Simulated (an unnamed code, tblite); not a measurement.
Spin states of Ni diphenylporphyrin (C32H20N4Ni), formally d⁸, each relaxed with r2SCAN-D4/def2-SVP in the unnamed code. Electronic energies in the gas phase.

The xTB rows come from tblite. B3LYP takes the VWN-RPA correlation. Single mean-field runs in def2-SVP are fitted with def2-universal-jkfit.

Singlet geometry (D2h within 0.1 Å):

Cartesian coordinates in Å:
```
C 2.195 -0.200 -7.429
C 2.943 0.524 -6.495
C 2.547 0.562 -5.155
C 1.398 -0.126 -4.734
C 0.652 -0.850 -5.677
C 1.049 -0.887 -7.017
C 0.975 -0.087 -3.304
C 1.459 -1.052 -2.427
C 2.359 -2.098 -2.840
C 2.616 -2.846 -1.731
C 1.872 -2.250 -0.656
N 1.161 -1.147 -1.081
C 1.892 -2.749 0.631
C 1.184 -2.188 1.676
C 1.216 -2.721 3.009
C 0.410 -1.924 3.764
C -0.106 -0.911 2.878
N 0.372 -1.076 1.592
C -0.974 0.088 3.304
C -1.398 0.126 4.734
C -2.549 -0.561 5.152
C -2.947 -0.525 6.492
C -2.200 0.196 7.428
C -1.052 0.882 7.018
C -0.653 0.848 5.679
C -1.457 1.053 2.427
C -2.356 2.100 2.841
C -2.612 2.849 1.732
C -1.869 2.252 0.657
N -1.158 1.149 1.081
C -1.889 2.751 -0.631
C -1.182 2.189 -1.675
C -1.215 2.721 -3.009
C -0.410 1.923 -3.764
C 0.107 0.912 -2.878
N -0.370 1.078 -1.592
H 2.505 -0.229 -8.477
H 3.840 1.064 -6.812
H 3.129 1.127 -4.421
H -0.244 -1.387 -5.350
H 0.459 -1.456 -7.742
H 2.732 -2.224 -3.855
H 3.248 -3.727 -1.626
H 2.500 -3.633 0.834
H 1.791 -3.597 3.307
H 0.170 -1.994 4.823
H -3.131 -1.124 4.416
H -3.846 -1.064 6.806
H -2.511 0.224 8.476
H -0.463 1.449 7.746
H 0.244 1.384 5.355
H -2.730 2.226 3.855
H -3.244 3.730 1.627
H -2.497 3.635 -0.833
H -1.791 3.597 -3.308
H -0.172 1.993 -4.824
Ni 0.001 0.001 0.000
```

Triplet geometry (D2h within 0.1 Å):

```xyz
57

C    -4.0534   -6.1818   -2.3905
C    -3.6154   -5.2293   -3.3157
C    -2.8863   -4.1167   -2.8861
C    -2.5865   -3.9436   -1.5254
C    -3.0301   -4.9048   -0.6031
C    -3.7593   -6.0170   -1.0335
C    -1.8073   -2.7553   -1.0662
C    -0.4085   -2.8620   -1.0211
C     0.3266   -4.0511   -1.3910
C     1.6504   -3.7627   -1.2127
C     1.7175   -2.4031   -0.7358
N     0.4571   -1.8701   -0.6252
C     2.9045   -1.7373   -0.4338
C     3.0138   -0.4268    0.0288
C     4.2654    0.2238    0.3301
C     3.9593    1.4871    0.7520
C     2.5185    1.6002    0.7053
N     1.9618    0.4239    0.2621
C     1.8073    2.7555    1.0655
C     2.5865    3.9432    1.5265
C     2.8831    4.1159    2.8879
C     3.6120    5.2279    3.3194
C     4.0532    6.1800    2.3954
C     3.7620    6.0158    1.0377
C     3.0332    4.9040    0.6054
C     0.4086    2.8626    1.0194
C    -0.3265    4.0520    1.3885
C    -1.6503    3.7639    1.2094
C    -1.7173    2.4042    0.7327
N    -0.4570    1.8710    0.6226
C    -2.9044    1.7384    0.4308
C    -3.0137    0.4276   -0.0311
C    -4.2654   -0.2233   -0.3314
C    -3.9593   -1.4869   -0.7524
C    -2.5185   -1.5999   -0.7062
N    -1.9617   -0.4231   -0.2643
H    -4.6239   -7.0524   -2.7270
H    -3.8426   -5.3521   -4.3788
H    -2.5415   -3.3691   -3.6071
H    -2.7978   -4.7722    0.4580
H    -4.0992   -6.7587   -0.3045
H    -0.1262   -4.9781   -1.7398
H     2.5149   -4.4042   -1.3847
H     3.8349   -2.2940   -0.5724
H     5.2470   -0.2393    0.2275
H     4.6349    2.2802    1.0689
H     2.5362    3.3684    3.6079
H     3.8366    5.3505    4.3832
H     4.6239    7.0500    2.7333
H     4.1042    6.7573    0.3096
H     2.8036    4.7717   -0.4563
H     0.1262    4.9789    1.7374
H    -2.5147    4.4056    1.3807
H    -3.8347    2.2953    0.5688
H    -5.2469    0.2398   -0.2287
H    -4.6350   -2.2804   -1.0684
Ni    0.0001    0.0004   -0.0012
```

Run but left out: HF/STO-3G (triplet: ⟨S²⟩ 7.33, where a pure state has 2.00).

Only these spin states were relaxed.

| level | triplet − singlet (kcal/mol) | lowest of these | remarks |
| --- | --- | --- | --- |
| GFN1-xTB | 36.3 | singlet | – |
| GFN2-xTB | 35.3 | singlet | – |
| PBE-D4/def2-SVP | 22.9 | singlet | restricted singlet, untested (singlet) |
| r2SCAN-D4/def2-SVP | 10.2 | singlet | restricted singlet, untested (singlet) |
| r2SCANh-D4/def2-SVP | 2.5 | singlet | restricted singlet, untested (singlet) |
| B3LYP-D4/def2-SVP | 9.6 | singlet | restricted singlet, untested (singlet) |
| PBE0-D4/def2-SVP | 3.7 | singlet | restricted singlet, untested (singlet) |
| ωB97M-V/def2-SVP | 4.7 | singlet | restricted singlet, untested (singlet) |

```json
{"state": "singlet", "donor atoms": "4", "mean metal–ligand distance (Å)": "1.957", "range (Å)": "1.96–1.96", "Mulliken spin on the metal (PBE0)": "0"}
{"state": "triplet", "donor atoms": "4", "mean metal–ligand distance (Å)": "2.024", "range (Å)": "2.02–2.02", "Mulliken spin on the metal (PBE0)": "1.80"}
```

⟨S²⟩ at PBE0-D4/def2-SVP: singlet 0.00 (pure 0.00), triplet 2.00 (pure 2.00).

Change of the triplet − singlet gap on mixing in exact exchange, in kcal/mol: PBE to PBE0 (25 % exact exchange) -19.2; r2SCAN to r2SCANh (10 % exact exchange) -7.7.

The xTB methods have no term that favours high spin, so they put low spin too low.

Cost: timed runs behind this (inputs of 57 atoms), wall time on AMD EPYC 7R13, plus one NVIDIA H100 GPU. Of these: PBE0-D4/def2-SVP single point in the unnamed code (2 runs), 14 to 24 s each on one NVIDIA H100 GPU, with 2 threads; PBE-D4/def2-SVP single point in the unnamed code (2 runs), 12 to 35 s each on one NVIDIA H100 GPU, with 2 threads; r2SCANh-D4/def2-SVP single point in the unnamed code (2 runs), 21 to 30 s each on one NVIDIA H100 GPU, with 2 threads; wB97M-V/def2-SVP single point in the unnamed code (2 runs), 27 to 83 s each on one NVIDIA H100 GPU, with 2 threads; r2SCAN-D4/def2-SVP relaxation in the unnamed code (2 runs), 74 s to 1.9 min each on one NVIDIA H100 GPU, with 2 threads. The times give a sense of scale, and aren't a controlled comparison. The hosts and some GPUs were shared with other jobs. The unnamed code was a development build.
